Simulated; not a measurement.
Basis-set extrapolation for `FC(F)[SiH2][SiH3]` (PBE0-D4/def2-TZVP geometry, frozen core). Multiplicity 1, RHF reference.

```
                      def2-TZVPP   def2-QZVPP
                 HF  -818.209759  -818.238008
    MP2 correlation    -0.913429    -0.991727
CCSD(T) correlation    -0.996663      not run
```

Energies in hartree. Use E(X) = E(∞) + A·exp(−7.88·√X) for Hartree–Fock and E(X) = E(∞) + B·X^(−2.97) for correlation, with X = 3 and 4, and add CCSD(T) minus MP2 of the smaller set to the MP2 limit.

Q: What is the CCSD(T) energy at the basis-set limit?

A: HF limit: -818.238008 + (-0.028249) × 0.13774 = -818.24190. MP2 limit: -0.991727 + (-0.078298) × 0.74074 = -1.04973. Higher-order term: -0.996663 − (-0.913429) = -0.08323. Total: -819.37486 hartree, 4.58 eV below CCSD(T)/def2-TZVPP.

Wall-clock times of runs on this molecule (11 atoms): PBE0-D4/def2-TZVPP single point, 3.4 s; CCSD(T)/def2-TZVPP single point, 2.9 min. They ran on 4 threads of Arm Neoverse V1. The hosts were shared, and the program was a development build.
